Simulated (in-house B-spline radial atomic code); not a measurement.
Ionisation energies along the 9-electron series, configuration [He] 2s2 2p5, as differences of self-consistent energies. NIST's values go from ground level to ground level; the uncertainty of those that are theory runs from under 0.1 % in few-electron ions to several per cent in heavy many-electron ones. Computed with an all-electron radial atomic-structure program (B-spline basis): non-relativistic Hartree-Fock, average of the configuration, point nuclei.

This level leaves out relativity, spin-orbit splitting included, which matters for heavy ions.

| ion | configuration after | ionisation energy (eV) | IE/(q+1)² (eV) | -ε less Coulomb ΔSCF (eV) | tabulated value (eV) | tabulated kind | computed minus tabulated (eV) |
| --- | --- | --- | --- | --- | --- | --- | --- |
| Rn77+ | [He] 2s2 2p4 | 21829.9 | 3.5881 | 2.5453 | 22160 | tabulated theory | -330 |
| Fr78+ | [He] 2s2 2p4 | 22378.5 | 3.5857 | 2.5453 | 22730 | tabulated theory | -351 |
| Ra79+ | [He] 2s2 2p4 | 22934.0 | 3.5834 | 2.5453 | 23300 | tabulated theory | -366 |
| Ac80+ | [He] 2s2 2p4 | ? | ? | ? | ? | tabulated theory | ? |
| Th81+ | [He] 2s2 2p4 | 24065.3 | 3.579 | 2.5452 | 24480 | tabulated theory | -415 |
| Pa82+ | [He] 2s2 2p4 | 24641.2 | 3.5769 | 2.5452 | 25080 | tabulated theory | -439 |
| U83+ | [He] 2s2 2p4 | ? | ? | ? | ? | tabulated theory | ? |
| Np84+ | [He] 2s2 2p4 | ? | ? | ? | ? | tabulated theory | ? |
| Pu85+ | [He] 2s2 2p4 | 26409.7 | 3.5708 | 2.5451 | 26920 | tabulated theory | -510 |
| Am86+ | [He] 2s2 2p4 | 27012.7 | 3.5689 | 2.5451 | 27550 | tabulated theory | -537 |
| Cm87+ | [He] 2s2 2p4 | 27622.6 | 3.567 | 2.5451 | 28180 | tabulated theory | -557 |
| Bk88+ | [He] 2s2 2p4 | 28239.3 | 3.5651 | 2.5451 | 28800 | tabulated theory | -561 |
| Cf89+ | [He] 2s2 2p4 | 28862.8 | 3.5633 | 2.5451 | 29500 | tabulated theory | -637 |
| Es90+ | [He] 2s2 2p4 | 29493.1 | 3.5615 | 2.545 | 30100 | tabulated theory | -607 |
| Fm91+ | [He] 2s2 2p4 | 30130.2 | 3.5598 | 2.545 | 30800 | tabulated theory | -670 |
| Md92+ | [He] 2s2 2p4 | 30774.1 | 3.5581 | 2.545 | 31500 | tabulated theory | -726 |
| No93+ | [He] 2s2 2p4 | 31424.8 | 3.5565 | 2.545 | 32200 | tabulated theory | -775 |
| Lr94+ | [He] 2s2 2p4 | 32082.3 | 3.5548 | 2.545 | 32900 | tabulated theory | -818 |
| Rf95+ | [He] 2s2 2p4 | 32746.6 | 3.5532 | 2.545 | 33600 | tabulated theory | -853 |
| Db96+ | [He] 2s2 2p4 | 33417.7 | 3.5517 | 2.5449 | 34300 | tabulated theory | -882 |
| Sg97+ | [He] 2s2 2p4 | 34095.7 | 3.5502 | 2.5449 | 35000 | tabulated theory | -904 |

**Question.** Fill in the row of Ac80+.

**Answer.** ionisation energy (eV): 23496.3; IE/(q+1)² (eV): 3.5812; -ε less Coulomb ΔSCF (eV): 2.5453; tabulated value (eV): 23890; computed minus tabulated (eV): -394.

**Question.** Fill in the row of U83+.

**Answer.** ionisation energy (eV): 25223.9; IE/(q+1)² (eV): 3.5748; -ε less Coulomb ΔSCF (eV): 2.5452; tabulated value (eV): 25680; computed minus tabulated (eV): -456.

**Question.** Fill in the row of Np84+.

**Answer.** ionisation energy (eV): 25813.4; IE/(q+1)² (eV): 3.5728; -ε less Coulomb ΔSCF (eV): 2.5452; tabulated value (eV): 26300; computed minus tabulated (eV): -487.

Timing: 42 timed runs behind this took 0.02 to 0.08 s of wall time each (median 0.04 s), on one thread (processor not recorded).
